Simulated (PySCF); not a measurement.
C9H11, charge +1, singlet, at a GFN2-xTB geometry (a state made from the parent by changing its charge); PySCF with DF-CAMB3LYP/def2-SVP.

PySCF was given this input:
```python
from pyscf import gto, scf, dft

mol = gto.M(
    atom='''
C    -0.79934073    2.70015023   -0.40966888
C    -0.41640179    1.40659339   -0.21340944
C    -1.39458688    0.38299316    0.02756603
C    -1.01167587   -0.92325683    0.22600443
C    -1.99528289   -2.01170796    0.47846546
C     0.36250764   -1.22454049    0.18578823
C     1.36247301   -0.26172591   -0.04621793
C     2.79150871   -0.67792023   -0.07039299
C     0.97256782    1.04257523   -0.24385437
H    -1.83930093    2.99061929   -0.38994724
H    -0.07674694    3.48173590   -0.59204349
H    -2.43787190    0.66048195    0.04973633
H    -1.90960154   -2.78164773   -0.28684968
H    -3.01330568   -1.63493882    0.48191826
H    -1.79426237   -2.48581031    1.43798280
H     0.66664538   -2.25190914    0.34166140
H     2.95255257   -1.42686105   -0.84434928
H     3.44830619    0.16551947   -0.25897682
H     3.06789174   -1.13102363    0.88048321
H     1.70507933    1.81487052   -0.42529872
''',
    basis='def2-svp',
    charge=1,
    verbose=5,
)

mf = dft.RKS(mol)
mf.xc = 'camb3lyp'
mf = mf.density_fit(auxbasis='def2-universal-jkfit')
mf.kernel()
```

Output, abridged:

```
PySCF version 2.14.0

[INPUT] verbose = 5
[INPUT] max_memory = 4000
[INPUT] num. atoms = 20
[INPUT] num. electrons = 64
[INPUT] charge = 1
[INPUT] spin (= nelec alpha-beta = 2S) = 0
[INPUT] symmetry False subgroup None
[INPUT] Mole.unit = angstrom
[INPUT] Symbol           X                Y                Z      unit          X                Y                Z       unit  Magmom
[...]
[INPUT] ---------------- BASIS SET ----------------
[INPUT] l, kappa, [nprim/nctr], expnt,             c_1 c_2 ...
[INPUT] C
[...]
                                186.29004992      0.040638409211
                                42.251176346      0.18025593888
                                11.676557932      0.46315121755
                                3.5930506482      0.44087173314
[...]
                                2.0103545142      0.21117025112
                                0.54771004707     0.51328172114
[...]
[INPUT] H
[...]
                                1.9622572         0.13796524
                                0.44453796        0.47831935
[...]
nuclear repulsion = 410.737430388118
number of shells = 87
number of NR pGTOs = 293
number of NR cGTOs = 181
basis = def2-svp
ecp = {}

******** <class 'pyscf.df.df_jk.DFRKS'> ********
method = DFRKS
initial guess = minao
damping factor = 0
level_shift factor = 0
DIIS = <class 'pyscf.scf.diis.CDIIS'>
diis_start_cycle = 1
diis_space = 8
diis_damp = 0
SCF conv_tol = 1e-09
SCF conv_tol_grad = None
SCF max_cycles = 50
direct_scf = False
XC library pyscf.dft.libxc version 7.1.2
    S. Lehtola, C. Steigemann, M. J. T. Oliveira, and M. A. L. Marques,  SoftwareX 7, 1–5 (2018)
XC functionals = camb3lyp
    T. Yanai, D. P. Tew, and N. C. Handy,  Chem. Phys. Lett. 393, 51 (2004)
radial grids:
    Treutler-Ahlrichs [JCP 102, 346 (1995); DOI:10.1063/1.469408] (M4) radial grids

becke partition: Becke, JCP 88, 2547 (1988); DOI:10.1063/1.454033
pruning grids: <function nwchem_prune>
grids dens level: 3
symmetrized grids: False
atomic radii adjust function: <function treutler_atomic_radii_adjust>
small_rho_cutoff = 0
Set gradient conv threshold to 3.16228e-05
Initial guess from minao.
atom C rad-grids = 75, ang-grids = [ 50  50  50  50  50  50  50  50  50  50  50  50  50  50  50  50  50  50
  50  50  50  50  86  86  86  86  86  86  86  86  86  86 266 266 266 266
 266 266 302 302 302 302 302 302 302 302 302 302 302 302 302 302 302 302
 302 302 302 302 266 266 266 266 266 266 266 266 266 266 266 266 266 266
 266 266 266]
atom H rad-grids = 50, ang-grids = [ 50  50  50  50  50  50  50  50  50  50  50  50  50  50  50  86  86  86
  86 266 266 266 266 266 302 302 302 302 302 302 302 302 302 302 302 302
 302 266 266 266 266 266 266 266 266 266 266 266 266 266]
tot_boxes 4693, boxes in each direction [17 17 11]
Padding 2 grids
tot grids = 234952
nelec by numeric integration = 64.97473549804843
******** <class 'pyscf.df.df.DF'> ********
auxbasis = def2-universal-jkfit
num shells = 291, num cGTOs = 873
size of aux basis 873
int3c2e [1/1], AO [0:87], nrow = 16471
Create RSH-DF object <pyscf.df.df.DF object> for omega=0.33
******** <class 'pyscf.df.df.DF'> ********
auxbasis = auxmol.basis = def2-universal-jkfit
num shells = 291, num cGTOs = 873
cond = -3.89e+15, drop 355 bfns
size of aux basis 518
int3c2e [1/1], AO [0:87], nrow = 16471
E1 = -1278.2153094927933  E2 = 516.8320389727737  Ecoul = 569.9860416873744  Exc = -53.15400271460069
init E= -350.645840131902
cond(S) = 24802.61424285538
[...]
  mo_energy =
[-10.35627441 -10.35617207 -10.35437048 -10.35161758 -10.35085753
 -10.34936479 -10.34908337 -10.34902574 -10.34823579  -1.30213641
  -1.13164221  -1.12321584  -0.95239274  -0.9197233   -0.88737602
  -0.71969206  -0.70584958  -0.59591719  -0.57282401  -0.52610431
  -0.50974808  -0.48971024  -0.4765343   -0.47426075  -0.46192574
  -0.45229134  -0.41564927  -0.41173646  -0.3881112   -0.37328034
  -0.31602823  -0.28371635  -0.17820278  -0.04608819  -0.02516321
[...]
  2.22638347e+00  2.24319471e+00  2.24754446e+00  2.36241559e+00
  2.37600089e+00  2.37968582e+00  2.41355417e+00  2.41968828e+00
  2.46014347e+00  2.46490283e+00  2.51534997e+00  2.55233287e+00
  2.55739856e+00  2.58081363e+00  2.61940332e+00  2.68220019e+00
  2.69095131e+00  2.72232405e+00  2.76822667e+00  2.81180428e+00
  2.86326771e+00  2.87266293e+00  2.87576792e+00  2.91243718e+00
  2.95542818e+00  2.98648799e+00  3.03108588e+00  3.25384629e+00
  3.45059106e+00]
nelec by numeric integration = 64.00011368294156
E1 = -1270.6515714052764  E2 = 511.08881679981306  Ecoul = 563.471223467458  Exc = -52.38240666764496
cycle= 11 E= -348.825324217346  delta_E= -1.33e-10  |g|= 8.02e-06  |ddm|= 3.4e-05
[...]
  mo_energy =
[-1.05087093e+01 -1.04740832e+01 -1.04725506e+01 -1.04670482e+01
 -1.04670145e+01 -1.04533180e+01 -1.04533004e+01 -1.04015150e+01
 -1.04014949e+01 -1.14181001e+00 -1.06619144e+00 -1.04407730e+00
 -9.53971553e-01 -9.33626839e-01 -9.30502979e-01 -8.33912634e-01
 -8.27711187e-01 -7.60614243e-01 -7.54502240e-01 -7.13022536e-01
 -6.73027465e-01 -6.65258751e-01 -6.59492473e-01 -6.54578780e-01
 -6.33143449e-01 -6.23973906e-01 -6.03839742e-01 -5.94605542e-01
 -5.90966245e-01 -5.79124663e-01 -5.17037624e-01 -4.85308807e-01
 -2.75952522e-01 -1.31892882e-01 -1.17157694e-01 -4.32723029e-02
 -1.98783481e-02 -1.89295640e-02 -1.24207610e-03  6.30089596e-03
  1.19258370e-02  2.30592186e-02  3.82452713e-02  6.11163533e-02
  6.82231817e-02  6.82368146e-02  8.72925384e-02  1.20695544e-01
  1.38873274e-01  1.54868395e-01  1.60170300e-01  2.03401526e-01
  2.12821026e-01  2.27167273e-01  2.29143013e-01  2.52057655e-01
  2.62729830e-01  2.84998631e-01  3.11581635e-01  3.18598099e-01
  3.31040770e-01  3.39479440e-01  3.47015161e-01  3.68980497e-01
  3.86105307e-01  3.95465037e-01  4.08092920e-01  4.20449421e-01
  4.58495950e-01  4.77046107e-01  4.85676317e-01  5.07070597e-01
  5.25552800e-01  5.30551835e-01  5.39835527e-01  5.47441165e-01
  5.55187001e-01  5.58789660e-01  5.63143211e-01  5.74983217e-01
  5.93417104e-01  5.96552837e-01  6.06212213e-01  6.07877173e-01
  6.09657145e-01  6.26228839e-01  6.29166997e-01  6.30319487e-01
  6.47383128e-01  6.74262872e-01  6.89722270e-01  7.07870229e-01
  7.08234633e-01  8.08866609e-01  8.36468325e-01  8.61471647e-01
  9.60646929e-01  1.01909012e+00  1.02440614e+00  1.03138366e+00
  1.05234657e+00  1.07095712e+00  1.07328160e+00  1.12917113e+00
  1.12998472e+00  1.17802803e+00  1.18066541e+00  1.18282411e+00
  1.22305613e+00  1.36815711e+00  1.38881468e+00  1.40591360e+00
  1.41473117e+00  1.46100226e+00  1.47359431e+00  1.47688621e+00
  1.48330711e+00  1.50921025e+00  1.55006425e+00  1.55924020e+00
  1.60103056e+00  1.61548750e+00  1.61648279e+00  1.64434431e+00
  1.66002002e+00  1.67893513e+00  1.70199101e+00  1.71222395e+00
  1.71359925e+00  1.72853519e+00  1.73956995e+00  1.74129303e+00
  1.74640739e+00  1.74776595e+00  1.83454453e+00  1.85935082e+00
  1.86472407e+00  1.94242063e+00  1.95117263e+00  1.95235134e+00
  1.95509699e+00  1.99656225e+00  2.00381657e+00  2.00578357e+00
  2.01082966e+00  2.02819004e+00  2.05740142e+00  2.12438219e+00
  2.13793466e+00  2.16596428e+00  2.17091596e+00  2.22226789e+00
  2.22638231e+00  2.24319428e+00  2.24754334e+00  2.36241406e+00
  2.37599957e+00  2.37968500e+00  2.41355264e+00  2.41968686e+00
  2.46014198e+00  2.46490148e+00  2.51534901e+00  2.55233139e+00
  2.55739713e+00  2.58081339e+00  2.61940281e+00  2.68219865e+00
  2.69095012e+00  2.72232341e+00  2.76822639e+00  2.81180303e+00
  2.86326623e+00  2.87266150e+00  2.87576649e+00  2.91243554e+00
  2.95542660e+00  2.98648637e+00  3.03108483e+00  3.25384539e+00
  3.45058920e+00]
nelec by numeric integration = 64.0001136828691
E1 = -1270.651646481974  E2 = 511.08889187649385  Ecoul = 563.4713030534825  Exc = -52.3824111769887
Extra cycle  E= -348.825324217362  delta_E= -1.68e-11  |g|= 6.52e-06  |ddm|= 1.95e-05
converged SCF energy = -348.825324217362
```
